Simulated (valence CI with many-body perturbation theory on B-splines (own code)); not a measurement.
Sensitivity of CI+MBPT for Mc¹⁰⁰⁺

Computed by configuration interaction combined with many-body perturbation theory (CI+MBPT): five valence electrons over a frozen Dirac-Fock core [Ne], radial functions for each j: 6 s, 6 p, 5 d, 3 f, 1 g, with the one-electron correlation potential Σ1, the two-electron term Σ2, the three-electron term Σ3, Breit, model QED; selected CI, second order for the rest, scaled by the run's own slope (own B-spline code, finite nucleus).

The last digits are not significant, and no measured levels were compared; by estimate large intervals hold to a few tenths of a per cent, small ones and those within an open d or f shell to about a per cent. Among the levels kept, up to 580 cm⁻¹ of a level comes from second order outside the variational space, and about a tenth of that is noise between levels of different J, which matters for small intervals. The start configuration was taken from a lighter ion of the sequence.

The reference run has the lowest level (3s^2 3p1/2^2 3p3/2) J=3/2 and an ionisation energy of 17138.9 eV. Its largest variational space holds 10000 state functions.

Levels are named by their leading jj configuration (3d3/2^4 stands for four electrons in 3d with j = 3/2), which in mixed levels can hold well under half, so a name can repeat and another be missing. Letters in brackets count levels of one name in rising energy.

Changed runs:
A. hole-hole ladder in Σ2 on → off; box radius (bohr) 0.83453 → 2.49
B. Breit term on → off; QED terms on → off
C. lowest core n in screening and Σ2 1 → 2; Breit term on → off; QED terms on → off
D. scale of Σ2 1 → 3 (bad on purpose)

Excitation energies of the reference run in eV, and shifts in cm⁻¹:

| Level | Reference | A | B | C | D |
| --- | --- | --- | --- | --- | --- |
| (3s^2 3p1/2^2 3d3/2) J=3/2 | 410.5 | -570 | +50440 | +50420 | -7003 |
| (3s^2 3p1/2^2 3d5/2) J=5/2 | 1048.4 | -577 | +133940 | +133925 | -9693 |
| (3s^2 3p1/2 3p3/2^2) J=3/2 | 3458.8 | -509 | +321448 | +321413 | +12366 |
| (3s^2 3p1/2 3p3/2^2) J=5/2 | 3474.8 | -467 | +343032 | +342989 | +11538 |
| (3s^2 3p1/2 3p3/2^2) J=1/2 | 3504.1 | -350 | +313154 | +313092 | +10845 |
| (3s 3p1/2^2 3p3/2^2) J=5/2 | 3802.0 | -365 | +307293 | +307505 | +7184 |
| (3s^2 3p1/2 3p3/2 3d3/2) J=3/2 [a] | 3841.4 | -623 | +324762 | +324911 | +5445 |
| (3s 3p1/2^2 3p3/2^2) J=1/2 | 3853.9 | -397 | +294118 | +294288 | +5682 |
| (3s^2 3p1/2 3p3/2 3d3/2) J=5/2 [a] | 3857.7 | -1025 | +398955 | +398922 | +6026 |
| (3s^2 3p1/2 3p3/2 3d3/2) J=1/2 [a] | 3867.7 | -953 | +366724 | +366700 | +5298 |
| (3s^2 3p1/2 3p3/2 3d3/2) J=3/2 [b] | 3868.8 | -880 | +375060 | +375064 | +4147 |
| (3s^2 3p1/2 3p3/2 3d3/2) J=7/2 | 3875.8 | -1020 | +422964 | +422923 | +5968 |
| Ionisation energy (eV) | 17138.9 | -0.07 | +27.0 | +27.0 | +1.0 |

Timing: 5 timed runs behind this took 15 to 17 s of wall time each (median 16 s), on one thread of Arm Neoverse V1. The hosts were shared with other jobs, which can slow a run.
